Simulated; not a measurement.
Reactions of C$_{2}$H$_{6}$FNO (`CNC(O)F`).

Gas-phase electronic energies from the program, PBE0-D4/def2-TZVP geometries. CCSD(T)/CBS is the MP2 limit (def2-TZVPP, def2-QZVPP) plus CCSD(T) − MP2 in def2-TZVPP, frozen cores. This one scheme is used for every species, atoms too. Functionals use def2-TZVPP. No spin–orbit coupling; open shells (•) take unrestricted orbitals. Spin–orbit coupling would lower the free atoms: a little for C, F, O. def2 core potentials past Kr. Bonds to Te are less sure, by a few kJ/mol each and by 10 to 20 or more in all where they break to atoms, as the def2 sets lack core-valence functions. One conformer a species, not always the lowest.

```csv
reaction,CCSD(T)/CBS(def2) (kJ/mol)
`CNC(O)F` + CH₄ → `CNC(C)F` + H₂O,-20
`CNC(O)F` + NH₃ → `CNC(N)O` + H–F,?
`CNC(O)F` + H₂ → `CNCO` + H–F,-49
`CNC(O)F` → 2 C• + F• + 6 H• + N• + O•,?
`CNC(O)F` + H₂ → `CNCF` + H₂O,-67
`CNC(O)F` + HCl → `OC(F)Cl` + CH₃NH₂,31
`CNC(O)F` + H₂Te → `OC(F)[TeH]` + CH₃NH₂,27
```

(1) Fill in the missing values. (Best estimate.)

Largest T1 diagnostic: 0.012, for `OC(F)[TeH]`.

## Answers

(1) Computed: `CNC(O)F` + NH₃ → `CNC(N)O` + H–F: +1.0 kJ/mol; `CNC(O)F` → 2 C• + F• + 6 H• + N• + O•: +4161.6 kJ/mol.

Wall times of runs on species here (2 to 13 atoms): PBE0-D4/def2-TZVPP single point (15 runs), 0.05 to 3 s each; MP2/def2-QZVPP single point (8 runs), 4.9 to 34 s each. They ran on 2 to 4 threads of various AMD EPYC, Arm Neoverse and Intel Xeon processors (where recorded). Some hosts were shared with other jobs. The program was a development build.
